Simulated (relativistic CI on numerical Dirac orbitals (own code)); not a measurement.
## Pa7+: sensitivity of the levels to the model

Base calculation: Dirac-Coulomb-Breit CI, separate exchange-only KLI orbitals for each configuration, QED by a radiative potential, unscaled Slater integrals.

CI space (outside the closed core [Xe] 4f14): 5d10 6s2 6p4, 5d10 6s 6p5, 5d10 6s2 6p3 5f, 5d10 6s2 6p3 6d, 5d10 6p6, 5d10 6s2 6p3 6f, 5d10 6s 6p4 6d, 5d10 6s2 6p2 5f 6d, 5d10 6s2 6p3 7s, 5d10 6s2 6p2 5f 7s, 5d10 6s 6p4 5f, 5d10 6s 6p3 5f2, 5d10 6s2 6p3 6g, 5d10 6s2 6p3 7p, 5d10 6s 6p4 6f, 5d10 6p5 5f, 5d9 6s2 6p4 5f, 5d10 6s2 6p2 5f 5g, 5d10 6s2 6p3 7d, 5d10 6s 6p4 6g, 5d10 6p5 6d, 5d10 6s2 6p3 8s, 5d10 6s2 6p3 5g, 5d10 6s 6p4 7s, 5d10 6s2 6p2 6d 6f, 5d10 6s2 6p2 5f2, 5d10 6s2 6p 5f3, 5d10 6s2 6p 5f2 6d, 5d10 6s2 6p 5f2 6f, 5d10 6s 6p2 5f2 6d, 5d10 6s2 6p 5f2 7s, 5d10 6s2 6p2 6d2, 5d10 6s2 6p 5f 6d2, 5d10 6s2 6p 6d3, 5d10 6s2 6p 6d2 6f, 5d10 6s 6p2 6d3, 5d10 6s2 6p 6d2 7s, 5d10 6s2 6p2 7s2, 5d10 6s2 6p 5f 7s2, 5d10 6s2 6p 6d 7s2, 5d10 6s2 6p 6f 7s2, 5d10 6s 6p2 6d 7s2. Double excitations out of closed p, d and f shells are left out; levels of such configurations are missing from the list, as are those of other unlisted configurations, and high levels can miss mixing partners. These lack a partner that the ground configuration has and come out too high: 5d9 6s2 6p4 5f, 5d10 6s 6p4 5f, 5d10 6s2 6p3 6g, 5d10 6s2 6p3 7p, 5d10 6s 6p4 6f.

Variants: (1) configuration mixing switched off; (2) one mean potential for all configurations. Shifts of the energy above 5d10 6s2 6p4 3P_2, in cm⁻¹, for the lowest level and the first level of each name with at least 55 % of one term (blank where a level changes its place among those of its configuration and J or its character, or is not in the variant):

| Level | Base | Δ(1) | Δ(2) |
| --- | --- | --- | --- |
| 5d10 6s2 6p4 3P_2 | 0.0 | 0.0 | 0.0 |
| 5d10 6s2 6p4 3P_1 | 80941.4 | +2427.0 | +157.7 |
| 5d10 6s2 6p4 1D_2 | 87531.2 | +6581.8 | +285.4 |
| 5d10 6s2 6p3 5f 3H_6 | 201860.8 | -4061.4 | +523.4 |
| 5d10 6s2 6p3 5f 3F_3 | 205032.5 | -3681.4 | +569.9 |
| 5d10 6s2 6p3 5f 3P_1 | 207322.7 | -4440.4 | +568.5 |
| 5d10 6s2 6p3 5f 3P_0 | 210713.6 | -8263.1 | +674.0 |

At this charge configurations can still be misplaced by up to about 7 % of their energy. Levels and lines within the n = 5 or 6 shells can be off by up to 10 % or somewhat more, and those that change n by about 2 %, since core polarisation is missing. Levels that differ in their count of f electrons can be misplaced by several ten thousand cm⁻¹, since the correlation energy of f electrons is missing or only estimated; rates across such gaps can be off by orders of magnitude.

Ionisation energy from the two ground configurations alone: base 98.53 eV. The NIST ASD value (theoretical) is 98.9 eV.

LS names give the leading component of a level, which can be under half, so a name can repeat, a term be missing and a line seem to break the LS rules.

Cost: 3 timed runs behind this needed 15 to 19 s of wall time each, on one thread of Arm Neoverse V2. The hosts were shared with other jobs.
